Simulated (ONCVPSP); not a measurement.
# Building the ONCV potential for lead (Pb) (PBEsol, scalar-relativistic).

The input file (ONCVPSP 4.0.1):

```
# ATOM AND REFERENCE CONFIGURATION
# atsym  z   nc   nv     iexc    psfile
  Pb 82.00   10    5  -116133      upf
#
#   n    l    f
    1    0    2.00
    2    0    2.00
    2    1    6.00
    3    0    2.00
    3    1    6.00
    3    2   10.00
    4    0    2.00
    4    1    6.00
    4    2   10.00
    4    3   14.00
    5    0    2.00
    5    1    6.00
    5    2   10.00
    6    0    2.00
    6    1    1.00
#
# PSEUDOPOTENTIAL AND OPTIMIZATION
# lmax
    2
#
#   l,   rc,      ep,       ncon, nbas, qcut
    0    1.30    0.00    3    6    7.80
    1    1.75    0.00    4    8    6.20
    2    1.95    0.00    4    9    9.80
#
# LOCAL POTENTIAL
# lloc, lpopt,  rc(5),   dvloc0
    4    5    1.20    3.00
#
# VANDERBILT-KLEINMAN-BYLANDER PROJECTORs
# l, nproj, debl
    0    2    0.30
    1    2    1.80
    2    3    3.00
#
# MODEL CORE CHARGE
# icmod, fcfact, rcfact
    3    5.50    1.55
#
# LOG DERIVATIVE ANALYSIS
# epsh1, epsh2, depsh
   -7.00    5.00    0.04
#
# OUTPUT GRID
# rlmax, drl
    6.00    0.01
#
# TEST CONFIGURATIONS
# ncnf
    4
# nvcnf
#   n    l    f
    5
    5    0    2.00
    5    1    6.00
    5    2   10.00
    6    0    2.00
    6    1    2.00
#
    5
    5    0    2.00
    5    1    6.00
    5    2   10.00
    6    0    2.00
    6    1    0.00
#
    5
    5    0    2.00
    5    1    6.00
    5    2   10.00
    6    0    1.00
    6    1    0.00
#
    5
    5    0    2.00
    5    1    6.00
    5    2    9.00
    6    0    2.00
    6    1    2.00
#
```

Command:

```bash
oncvpsp.x < Pb.dat > Pb.out
```

Resulting log (shortened: citation, most of the input echo, consistency checks and plot data are left out):

```
ONCVPSP  (Optimized Norm-Conservinng Vanderbilt PSeudopotential)
scalar-relativistic version 4.0.1

#   n    l    f        energy (Ha)
    1    0    2.00    -3.2382060E+03
    2    0    2.00    -5.7942992E+02
    2    1    6.00    -4.9702387E+02
    3    0    2.00    -1.3930231E+02
    3    1    6.00    -1.1568080E+02
    3    2   10.00    -9.1602614E+01
    4    0    2.00    -3.1744815E+01
    4    1    6.00    -2.4004882E+01
    4    2   10.00    -1.5054154E+01
    4    3   14.00    -5.1695715E+00
    5    0    2.00    -5.5828711E+00
    5    1    6.00    -3.4376676E+00
    5    2   10.00    -1.0606977E+00
    6    0    2.00    -7.0964069E-01
    6    1    1.00    -3.6297214E-01

Reference configufation results
  iterations    22
  all-electron total energy (Ha)   -2.08760768D+04

Begin loop to  construct optimized pseudo wave functions
and semi-local pseudopoentials for all angular momenta

Calculating optimized projector #   1

 for l=   0

    Fraction of norm inside rc  0.937736
    Optimizing pswf for qcut=   7.79 a_B^-1,  ecut=  30.33 Ha
    Residual kinetic energy error=  1.79D-04 Ha

    Energy error per electron        Cutoff
         Ha          eV             Ha
         0.01000     0.27211       20.97
         0.00100     0.02721       26.31
         0.00010     0.00272       46.14
         0.00001     0.00027       97.91

Calculating optimized projector #   2

 for l=   0

    Fraction of norm inside rc  0.075358
    Optimizing pswf for qcut=   7.79 a_B^-1,  ecut=  30.33 Ha
    Residual kinetic energy error=  2.21D-04 Ha

    Energy error per electron        Cutoff
         Ha          eV             Ha
         0.01000     0.27211       19.72
         0.00100     0.02721       26.55
         0.00010     0.00272       40.07
         0.00001     0.00027       75.48

Calculating optimized projector #   1

 for l=   1

    Fraction of norm inside rc  0.976940
    Optimizing pswf for qcut=   6.19 a_B^-1,  ecut=  19.17 Ha
    Residual kinetic energy error=  1.76D-04 Ha

    Energy error per electron        Cutoff
         Ha          eV             Ha
         0.01000     0.27211       13.96
         0.00100     0.02721       16.97
         0.00010     0.00272       21.65
         0.00001     0.00027       61.84

Calculating optimized projector #   2

 for l=   1

    Fraction of norm inside rc  0.086988
    Optimizing pswf for qcut=   6.19 a_B^-1,  ecut=  19.17 Ha
    Residual kinetic energy error=  3.62D-05 Ha

    Energy error per electron        Cutoff
         Ha          eV             Ha
         0.01000     0.27211       11.44
         0.00100     0.02721       15.16
         0.00010     0.00272       17.99
         0.00001     0.00027       26.24

   Wellstate for l =  2  n =  7
     eigenvalue =   1.9393
     asymptotic potential =   2.4393
     half-point radius =  3.4309

   Wellstate for l =  2  n =  8
     eigenvalue =   4.9393
     asymptotic potential =   5.4393
     half-point radius =  3.1616

Calculating optimized projector #   1

 for l=   2

    Fraction of norm inside rc  0.894452
    Optimizing pswf for qcut=   9.79 a_B^-1,  ecut=  47.92 Ha
    Residual kinetic energy error=  2.00D-09 Ha

    Energy error per electron        Cutoff
         Ha          eV             Ha
         0.01000     0.27211       20.78
         0.00100     0.02721       26.47
         0.00010     0.00272       31.58
         0.00001     0.00027       35.92

Calculating optimized projector #   2

 for l=   2

    Fraction of norm inside rc  0.144570
    Optimizing pswf for qcut=   9.79 a_B^-1,  ecut=  47.92 Ha
    Residual kinetic energy error=  8.58D-10 Ha

    Energy error per electron        Cutoff
         Ha          eV             Ha
         0.01000     0.27211       19.27
         0.00100     0.02721       25.23
         0.00010     0.00272       30.73
         0.00001     0.00027       35.37

Calculating optimized projector #   3

 for l=   2

    Fraction of norm inside rc  0.127701
    Optimizing pswf for qcut=   9.79 a_B^-1,  ecut=  47.92 Ha
    Residual kinetic energy error=  5.42D-08 Ha

    Energy error per electron        Cutoff
         Ha          eV             Ha
         0.01000     0.27211       22.03
         0.00100     0.02721       27.34
         0.00010     0.00272       31.99
         0.00001     0.00027       37.43

Construct Vanderbilt / Kleinmman-Bylander projectors

B matrix Hermiticity error, ll=   0
   1   2    1.2525E-03

  Orthonormal projector coefficients  1.4895E+01  2.1796E+00

B matrix Hermiticity error, ll=   1
   1   2    4.8355E-04

  Orthonormal projector coefficients  5.5127E+00  4.7739E-01

B matrix Hermiticity error, ll=   2
   1   2   -4.1912E-04
   1   3    6.9959E-04
   2   3    2.7585E-04

  Orthonormal projector coefficients  4.2482E+00  6.4912E-01  1.5953E-01

Model core correction analysis
  based on d2Exc/dn_idn_j

d2excae - all-electron derivatives

   -3.018415D-02   -2.612798D-02   -1.572222D-02   -2.380811D-03
   -1.362950D-03
   -2.612805D-02   -2.542481D-02   -1.841922D-02   -3.262213D-03
   -1.452554D-03
   -1.572231D-02   -1.841926D-02   -1.912283D-02   -9.378162D-03
   -4.476248D-03
   -2.380804D-03   -3.262107D-03   -9.377436D-03   -2.542737D-02
   -2.230929D-02
   -1.362961D-03   -1.452495D-03   -4.475146D-03   -2.230566D-02
   -3.043626D-02

d2excps - pseudofunction derivatives with no core correction

   -4.823372D-02   -3.594361D-02   -1.941348D-02   -4.632703D-03
   -2.217795D-03
   -3.594464D-02   -3.200807D-02   -2.125695D-02   -4.428721D-03
   -2.014228D-03
   -1.941379D-02   -2.125709D-02   -2.066636D-02   -9.719272D-03
   -4.680471D-03
   -4.633531D-03   -4.428661D-03   -9.718544D-03   -2.569689D-02
   -2.240807D-02
   -2.217949D-03   -2.014193D-03   -4.679369D-03   -2.240445D-02
   -3.048340D-02

rms 2nd derivative error    4.991792E-03

rmatch, rhocmatch    0.7228   28.0712

Teter function model core charge with specified parameters

d2excps - pseudofunction derivatives with core correction

   -2.364290D-02   -2.063253D-02   -1.306833D-02   -2.230973D-03
   -1.114855D-03
   -2.063253D-02   -2.040220D-02   -1.576635D-02   -3.210749D-03
   -1.271824D-03
   -1.306832D-02   -1.576632D-02   -1.761559D-02   -9.378783D-03
   -4.404944D-03
   -2.230950D-03   -3.210644D-03   -9.378065D-03   -2.543557D-02
   -2.230509D-02
   -1.114849D-03   -1.271756D-03   -4.403843D-03   -2.230147D-02
   -3.042471D-02

rms 2nd derivative error    2.522687E-03

Pseudoatom total energy -195.895651

Diagnostic tests using Vanderbilt-Kleinman-Bylander pseudopotentials
  1 or more projectors used as specified by nproj input data

   l    rcore       rmatch      e in        delta e   norm test  slope test

   0   1.3068104   1.3464880  -5.5828711   0.0000901   1.0001995   1.0002007
   0   1.3068104   1.3464880  -0.7096407   0.0000276   1.0001323   1.0000919

   1   1.7519175   1.8051095  -3.4376676   0.0000115   1.0002241   1.0002128
   1   1.7519175   1.8051095  -0.3629721   0.0000069   1.0000517   1.0000337

   2   1.9510900   2.0103293  -1.0606977   0.0000085   1.0001550   1.0001733
   2   1.9510900   2.0103293   1.9393023   0.0000703   1.0002556   1.0002556
   2   1.9510900   2.0103293   4.9393023   0.0000996   1.0004744   1.0004744

 Testing for bound ghosts
   n   l    E NL Schr. Eq   E Basis Diag.   E Cutoff

   1   0       -5.582781       -5.582809     75.41
   2   0       -0.709613       -0.652438     75.41

   2   1       -3.437656       -3.437654     99.59
   3   1       -0.362965       -0.330476     99.59

   3   2       -1.060689       -1.060675    145.97

 Testing for highly-localized positive-energy ghosts
       l    <radius>/rc     E Basis Diag.   E Cutoff

       0        0.627310       13.327167     75.41  WARNING - GHOST(+)

Test configuration 0

   n   l     f        eae           eps        diff
   1   0  2.0000-3238.20599818
   2   0  2.0000 -579.42991502
   2   1  6.0000 -497.02387109
   3   0  2.0000 -139.30230560
   3   1  6.0000 -115.68080325
   3   2 10.0000  -91.60261352
   4   0  2.0000  -31.74481452
   4   1  6.0000  -24.00488215
   4   2 10.0000  -15.05415441
   4   3 14.0000   -5.16957149
   5   0  2.0000   -5.58287113   -5.58278103    9.01D-05
   5   1  6.0000   -3.43766760   -3.43765613    1.15D-05
   5   2 10.0000   -1.06069774   -1.06068926    8.48D-06
   6   0  2.0000   -0.70964069   -0.70961304    2.76D-05
   6   1  1.0000   -0.36297214   -0.36296527    6.87D-06

    Total energies and differences
      AE_ref= -2.08760768D+04  AE_tst= -2.08760768D+04  dif=  0.00D+00
      PS_ref= -1.95895651D+02  PS_tst= -1.95895651D+02  dif= -4.86D-12
      PSP excitation error=  4.86D-12

Test configuration 1

   n   l     f        eae           eps        diff
   1   0  2.0000-3237.92051856
   2   0  2.0000 -579.14536252
   2   1  6.0000 -496.73924034
   3   0  2.0000 -139.01794427
   3   1  6.0000 -115.39643290
   3   2 10.0000  -91.31828667
   4   0  2.0000  -31.46053746
   4   1  6.0000  -23.72061399
   4   2 10.0000  -14.76991529
   4   3 14.0000   -4.88536166
   5   0  2.0000   -5.29887580   -5.29850150    3.74D-04
   5   1  6.0000   -3.15354261   -3.15339961    1.43D-04
   5   2 10.0000   -0.77766547   -0.77768350   -1.80D-05
   6   0  2.0000   -0.44450995   -0.44447187    3.81D-05
   6   1  2.0000   -0.12923283   -0.12922595    6.88D-06

    Total energies and differences
      AE_ref= -2.08760768D+04  AE_tst= -2.08763193D+04  dif= -2.42D-01
      PS_ref= -1.95895651D+02  PS_tst= -1.96138241D+02  dif= -2.43D-01
      PSP excitation error=  1.02D-04

Test configuration 2

   n   l     f        eae           eps        diff
   1   0  2.0000-3238.54362045
   2   0  2.0000 -579.76558624
   2   1  6.0000 -497.35969527
   3   0  2.0000 -139.63753094
   3   1  6.0000 -116.01604461
   3   2 10.0000  -91.93777562
   4   0  2.0000  -32.07979254
   4   1  6.0000  -24.33982832
   4   2 10.0000  -15.38902736
   4   3 14.0000   -5.50436354
   5   0  2.0000   -5.91691426   -5.91752597   -6.12D-04
   5   1  6.0000   -3.77172738   -3.77203952   -3.12D-04
   5   2 10.0000   -1.39190417   -1.39185977    4.44D-05
   6   0  2.0000   -1.01145216   -1.01148854   -3.64D-05

    Total energies and differences
      AE_ref= -2.08760768D+04  AE_tst= -2.08755826D+04  dif=  4.94D-01
      PS_ref= -1.95895651D+02  PS_tst= -1.95401228D+02  dif=  4.94D-01
      PSP excitation error= -2.45D-04

Test configuration 3

   n   l     f        eae           eps        diff
   1   0  2.0000-3238.98781602
   2   0  2.0000 -580.20552686
   2   1  6.0000 -497.79974378
   3   0  2.0000 -140.07729797
   3   1  6.0000 -116.45581383
   3   2 10.0000  -92.37733524
   4   0  2.0000  -32.51928962
   4   1  6.0000  -24.77920907
   4   2 10.0000  -15.82819353
   4   3 14.0000   -5.94334989
   5   0  2.0000   -6.35391899   -6.35676110   -2.84D-03
   5   1  6.0000   -4.20782929   -4.20884927   -1.02D-03
   5   2 10.0000   -1.81790673   -1.81762857    2.78D-04
   6   0  1.0000   -1.37959190   -1.38002024   -4.28D-04

    Total energies and differences
      AE_ref= -2.08760768D+04  AE_tst= -2.08743890D+04  dif=  1.69D+00
      PS_ref= -1.95895651D+02  PS_tst= -1.94206951D+02  dif=  1.69D+00
      PSP excitation error= -8.98D-04

Test configuration 4

   n   l     f        eae           eps        diff
   1   0  2.0000-3238.43619530
   2   0  2.0000 -579.66657307
   2   1  6.0000 -497.26033098
   3   0  2.0000 -139.53554824
   3   1  6.0000 -115.91398521
   3   2 10.0000  -91.83673245
   4   0  2.0000  -31.97502677
   4   1  6.0000  -24.23480655
   4   2 10.0000  -15.28396607
   4   3 14.0000   -5.39857433
   5   0  2.0000   -5.79841867   -5.79700925    1.41D-03
   5   1  6.0000   -3.64191545   -3.64218062   -2.65D-04
   5   2  9.0000   -1.23122333   -1.23198860   -7.65D-04
   6   0  2.0000   -0.79527860   -0.79492779    3.51D-04
   6   1  2.0000   -0.41719846   -0.41714033    5.81D-05

    Total energies and differences
      AE_ref= -2.08760768D+04  AE_tst= -2.08753212D+04  dif=  7.56D-01
      PS_ref= -1.95895651D+02  PS_tst= -1.95139503D+02  dif=  7.56D-01
      PSP excitation error= -5.68D-04
```

The run took about 4.8 s on one core of a shared server CPU.
